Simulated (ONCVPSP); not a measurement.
Pseudopotential generation for silicon: ONCV, LDA (Perdew-Zunger), scalar-relativistic.

```json
{"Element": "Si", "Generator": "ONCVPSP 4.0.1", "Type": "optimised norm-conserving Vanderbilt (ONCV)", "Functional": "LDA (Perdew-Zunger)", "Relativity": "scalar-relativistic", "Frozen core": "[Ne]", "Valence charge": "4", "Reference configuration": "3s1.5 3p2.5", "Partial waves": "3s: rc 1.95 bohr, ncon 5, nbas 9, qcut 3.6 1/bohr, 2 projectors, debl 1.7 Ha; 3p: rc 1.55 bohr, ncon 5, nbas 10, qcut 4.8 1/bohr, 2 projectors, debl 3.6 Ha; d scattering state at 0.15 Ha: rc 1.70 bohr, ncon 5, nbas 10, qcut 5.2 1/bohr, 1 projector", "Local potential": "polynomial inside 1.20 bohr (lpopt 1, dvloc0 0 Ha)", "Core correction": "Teter function, fcfact 3.5, rcfact 1"}
```

All-electron outer shells of the reference configuration (LDA (Perdew-Zunger), scalar-relativistic, ld1.x):

| shell | level (eV) | outermost node (bohr) | outermost maximum (bohr) |
| --- | --- | --- | --- |
| 2s | -139.55 | 0.15 | 0.45 |
| 2p | -96.41 | – | 0.39 |
| 3s | -11.27 | 0.72 | 1.77 |
| 3p | -4.47 | 0.72 | 2.11 |

(1) Estimate the cutoffs (Ha) at which the residual kinetic energy of the hardest occupied pseudo-wave falls to 1 and 0.1 mHa per electron.

(2) Does the potential have ghost states?

(3) Tests: 3s2 3p2; 3s2 3p1; 3s2 3p0; 3s1 3p2. Which has the largest error in its energy relative to the reference configuration, and how large is it?

Results:

(1) 10 Ha and 118 Ha. The cutoffs count occupied waves only; projector 2 of the p channel, the hardest unoccupied one, needs 167 Ha at the loose tolerance.

(2) No bound ghost flagged; GHOST(+) flagged for s at 128.6 eV.

(3) 3s2 3p0, with +21 meV (all-electron minus pseudo) on +20.56 eV.

Run time: the ONCVPSP run behind this took 2.3 s of wall time on one thread (processor not recorded).
